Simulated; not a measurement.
Program: an electronic-structure code.

Input file:

```yaml
crystal:
  periodic: [false, false, false]
  atoms:
    - { symbol: Hf, position_ang: [0.04892, 0.037292, 0.087466] }
    - { symbol: Cl, position_ang: [-0.429098, -0.425721, 2.385545] }
    - { symbol: Cl, position_ang: [2.173546, -0.329916, -0.944791] }
    - { symbol: Cl, position_ang: [-1.171253, 1.799521, -0.972833] }
    - { symbol: "N", position_ang: [-0.907037, -1.616088, -0.58959] }
    - { symbol: H, position_ang: [-1.529703, -2.224141, -0.044916] }
    - { symbol: H, position_ang: [-0.851048, -1.991863, -1.545062] }
    - { symbol: "N", position_ang: [1.271512, 1.941473, 1.141151] }
    - { symbol: H, position_ang: [2.272527, 1.945702, 0.900618] }
    - { symbol: H, position_ang: [0.88473, 2.83467, 0.804505] }
    - { symbol: H, position_ang: [1.205505, 1.955372, 2.168307] }
basis:
  gaussian: { orbitals: def2-SVP }
hamiltonian:
  xc: pbe
  dispersion: d4
neb:
  order_check: false
  images: 3
  f_tol: 0.05
  max_iterations: 8
  climbing: true
  final_atoms:
    - { symbol: Hf, position_ang: [0.89458332, -0.13915516, -0.18313562] }
    - { symbol: Cl, position_ang: [1.98155374, -0.72005393, 1.88369438] }
    - { symbol: Cl, position_ang: [2.0776726, -1.71147827, -1.53209958] }
    - { symbol: Cl, position_ang: [1.03371966, 1.68308304, -1.74824531] }
    - { symbol: "N", position_ang: [-1.001162, -0.8294755, -0.14413231] }
    - { symbol: H, position_ang: [-1.3287309, -1.59175947, 0.46171913] }
    - { symbol: H, position_ang: [-1.68514234, -0.69523696, -0.89882099] }
    - { symbol: "N", position_ang: [0.31548262, 1.75437498, 1.21999222] }
    - { symbol: H, position_ang: [1.11633129, 2.38111019, 1.38527199] }
    - { symbol: H, position_ang: [-0.42090458, 2.33692733, 0.79672475] }
    - { symbol: H, position_ang: [-0.0148024, 1.45796474, 2.14943134] }
  initial_path:
    images:
      - { positions_ang: [[0.04892, 0.037292, 0.087466], [-0.429098, -0.425721, 2.385545], [2.173546, -0.329916, -0.944791], [-1.171253, 1.799521, -0.972833], [-0.907037, -1.616088, -0.58959], [-1.529703, -2.224141, -0.044916], [-0.851048, -1.991863, -1.545062], [1.271512, 1.941473, 1.141151], [2.272527, 1.945702, 0.900618], [0.88473, 2.83467, 0.804505], [1.205505, 1.955372, 2.168307]] }
      - { positions_ang: [[0.02520753, 0.01696456, 0.04504232], [-0.22477186, -0.19580148, 2.62891751], [2.27889007, -0.17489656, -0.88151747], [-1.17259605, 1.92204593, -0.92262285], [-0.97258909, -1.71493483, -0.65362923], [-1.55475006, -2.3220422, -0.04116563], [-0.9232629, -2.03417645, -1.64439547], [1.29407626, 1.96519752, 0.95969711], [2.22032317, 1.90003992, 1.14779919], [0.95258108, 2.89971392, 0.64675332], [1.04549285, 1.66419067, 2.1055212]] }
      - { positions_ang: [[0.00149507, -0.00336288, 0.00261864], [-0.02044572, 0.03411805, 2.87229001], [2.38423414, -0.01987713, -0.81824394], [-1.1739391, 2.04457086, -0.87241271], [-1.03814118, -1.81378166, -0.71766846], [-1.57979712, -2.41994341, -0.03741525], [-0.99547779, -2.07648989, -1.74372893], [1.31664051, 1.98892205, 0.77824322], [2.16811934, 1.85437784, 1.39498037], [1.02043215, 2.96475784, 0.48900164], [0.8854807, 1.37300933, 2.04273539]] }
      - { positions_ang: [[0.44803919, -0.07125902, -0.09025849], [0.98055401, -0.34296794, 2.3779922], [2.23095337, -0.8656777, -1.17517176], [-0.07010972, 1.86382695, -1.31032901], [-1.01965159, -1.32162858, -0.43090038], [-1.45426401, -2.00585144, 0.21215194], [-1.34031007, -1.38586343, -1.32127496], [0.81606157, 1.87164852, 0.99911772], [1.64222531, 2.11774402, 1.39012618], [0.29976378, 2.65084258, 0.6428632], [0.43533915, 1.41548704, 2.09608337]] }
      - { positions_ang: [[0.89458332, -0.13915516, -0.18313562], [1.98155374, -0.72005393, 1.88369438], [2.0776726, -1.71147827, -1.53209958], [1.03371966, 1.68308304, -1.74824531], [-1.001162, -0.8294755, -0.14413231], [-1.3287309, -1.59175947, 0.46171913], [-1.68514234, -0.69523696, -0.89882099], [0.31548262, 1.75437498, 1.21999222], [1.11633129, 2.38111019, 1.38527199], [-0.42090458, 2.33692733, 0.79672475], [-0.0148024, 1.45796474, 2.14943134]] }
  spring: -5.0
```

Launched with:

```bash
$ dft run input.yaml --threads 4 --pin off --max-ram 5120MiB --backend cpu --events-out ev --progress --plain --runs-dir out
```

Task: What happens when this is run?

Result: The program refused the input.

```
Error: invalid value for `neb.spring`: must be finite and > 0; got -5 eV/Å²
```

Timing: the PBE-D4/def2-SVP path search behind this (11 atoms in its input) lasted 0.02 s of wall time on 4 threads of Arm Neoverse V2. The host was shared with other jobs. The program was a development build.
